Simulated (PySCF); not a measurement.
# A survey of ²⁹Si NMR shifts

PySCF calculation with coordinates at the GFN2-xTB level and PBE0/pcSseg-1 with gauge-including orbitals; equivalent nuclei averaged, relativity neglected, no solvent, one computed conformer.

Shieldings were converted by a linear fit to measured shifts: ²⁹Si (scatter 8.9 ppm rms, 25.8 ppm with the 6 outliers that the fit left out vs TMS, solution or neat liquid). Occasional misses reach two or three times the rms, and more in compound classes unlike the fitted ones.

Task: Give the ²⁹Si shifts of `N[SiH2]NC/C=C/C(F)F`, `O=C/C([SiH3])=C\C(F)F`, `C=N[Si@@H](S)N([SiH3])[SiH3]`, `Cc1nnc([SiH3])s1`, `C/C(C=O)=C(/C=O)C[SiH2]Cl`.

Result: 
```
                                             compound                           environment  δ (ppm)
                                  N[SiH2]NC/C=C/C(F)F            silicon bonded to 2 N, 2 H    -33.7
                                O=C/C([SiH3])=C\C(F)F              silicon bonded to C, 3 H    -67.1
[CH2:1]=[N:2][Si@@H:3]([SH:4])[N:5]([SiH3:6])[SiH3:7]      Si3: silicon bonded to 2 N, S, H    -23.5
[CH2:1]=[N:2][Si@@H:3]([SH:4])[N:5]([SiH3:6])[SiH3:7]  Si6/7: silicon bonded to N, 3 H (×2)    -50.3
                                     Cc1nnc([SiH3])s1              silicon bonded to C, 3 H    -71.9
                            C/C(C=O)=C(/C=O)C[SiH2]Cl          silicon bonded to C, Cl, 2 H    -38.8
```

Run times: 5 timed runs behind this (PBE0/pcSseg-1 NMR shielding; inputs of 13 to 19 atoms) took 51 s to 3.2 min of wall time each (median 62 s), on one thread of various Arm Neoverse and Intel Xeon processors (where recorded). Some hosts were shared, so the times are rough.
